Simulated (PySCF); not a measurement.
This PySCF input asks for the NMR shieldings of `[BH3-][P@+]1(N)CCC[C@H]1C`, C₅H₁₅BNP; the geometry comes from GFN2-xTB.

```python
import basis_set_exchange as bse
import numpy as np
from pyscf import gto, dft
from pyscf.prop import nmr

atoms = """
B     1.876241   -0.516384   -1.816853
P     0.813806   -0.001595   -0.297730
N     1.156590    1.551236    0.319605
C     0.833725   -0.984242    1.272078
C    -0.613269   -1.405928    1.532084
C    -1.498279   -0.267348    1.038282
C    -1.043172    0.045457   -0.385790
C    -1.591515    1.349250   -0.944156
H     1.632679    0.317140   -2.638460
H     2.999017   -0.451640   -1.409371
H     1.544186   -1.611426   -2.131074
H     1.113815    2.225436   -0.441259
H     2.110783    1.565758    0.671424
H     1.501153   -1.841226    1.179561
H     1.201183   -0.337865    2.072194
H    -0.841455   -2.311743    0.965944
H    -0.779113   -1.616100    2.589703
H    -2.555388   -0.535332    1.070342
H    -1.342115    0.613447    1.663948
H    -1.330522   -0.779475   -1.049716
H    -2.675216    1.295206   -1.036963
H    -1.345499    2.178147   -0.283864
H    -1.172388    1.546213   -1.929851
"""
names = dict.fromkeys(["B", "P", "N", "C", "H"], "pcSseg-1")
basis = {el: gto.basis.parse(bse.get_basis(n, elements=[el], fmt="nwchem")) for el, n in names.items()}
mol = gto.M(atom=atoms, basis=basis, charge=0, verbose=0)
mf = dft.RKS(mol, xc="PBE0")
mf.grids.level = 2
mf.grids.alignment = dft.numint.BLKSIZE   # the property module wants whole blocks of grid points
mf.conv_tol = 1e-9
mf.kernel()

calc = nmr.RKS(mf)   # GIAO
C = mf.mo_coeff
Co = C[:, mf.mo_occ > 0]
resp = mf.gen_response(singlet=True, hermi=2)
def vind(x):   # induced exchange potential for any number of trial vectors
    d = np.einsum("pi,xij,qj->xpq", C, 2 * x.reshape(-1, C.shape[1], Co.shape[1]), Co, optimize=True)
    return np.einsum("xpq,pi,qj->xij", resp(d - d.transpose(0, 2, 1)), C, Co, optimize=True).ravel()
mo1, _ = nmr.rhf.solve_mo1(calc, with_cphf=vind)
sigma = calc.kernel(mo1)
for i, s in enumerate(sigma):   # ppm
    w = np.linalg.eigvalsh((s + s.T) / 2)
    print("%2d %-2s iso %8.1f  s11 %8.1f  s22 %8.1f  s33 %8.1f" % (i, mol.atom_pure_symbol(i), w.mean(), *w))
```

Problem. Give the expected output.

Solution. 
```
 0 B  iso    147.0  s11    135.8  s22    146.4  s33    158.7
 1 P  iso    238.8  s11    193.6  s22    223.6  s33    299.2
 2 N  iso    228.4  s11    190.5  s22    227.9  s33    266.7
 3 C  iso    152.0  s11    132.0  s22    149.2  s33    174.9
 4 C  iso    156.9  s11    134.3  s22    161.7  s33    174.8
 5 C  iso    148.9  s11    120.9  s22    155.7  s33    170.1
 6 C  iso    145.3  s11    129.8  s22    148.2  s33    158.0
 7 C  iso    174.0  s11    162.5  s22    169.8  s33    189.5
 8 H  iso     30.8  s11     27.4  s22     29.8  s33     35.3
 9 H  iso     30.8  s11     27.5  s22     29.3  s33     35.7
10 H  iso     31.2  s11     27.5  s22     29.5  s33     36.6
11 H  iso     31.2  s11     23.8  s22     28.3  s33     41.7
12 H  iso     31.1  s11     24.0  s22     27.8  s33     41.5
13 H  iso     29.5  s11     24.7  s22     27.9  s33     35.9
14 H  iso     30.1  s11     25.5  s22     28.8  s33     36.1
15 H  iso     30.1  s11     25.7  s22     27.6  s33     37.2
16 H  iso     29.6  s11     24.1  s22     26.8  s33     37.8
17 H  iso     29.7  s11     24.3  s22     27.9  s33     37.0
18 H  iso     29.9  s11     26.7  s22     28.4  s33     34.8
19 H  iso     30.0  s11     27.1  s22     27.6  s33     35.3
20 H  iso     30.3  s11     25.1  s22     27.6  s33     38.1
21 H  iso     30.6  s11     26.0  s22     30.1  s33     35.7
22 H  iso     30.3  s11     24.7  s22     28.7  s33     37.5
```

These numbers come from an equivalent density-fitted implementation of the same equations, which agrees with the script to about 0.01 ppm for H and up to a few tenths of a ppm for heavy atoms, so last digits may differ.

Size and cost of the density-fitted run: 218 basis functions, of the order of 110 core-seconds.
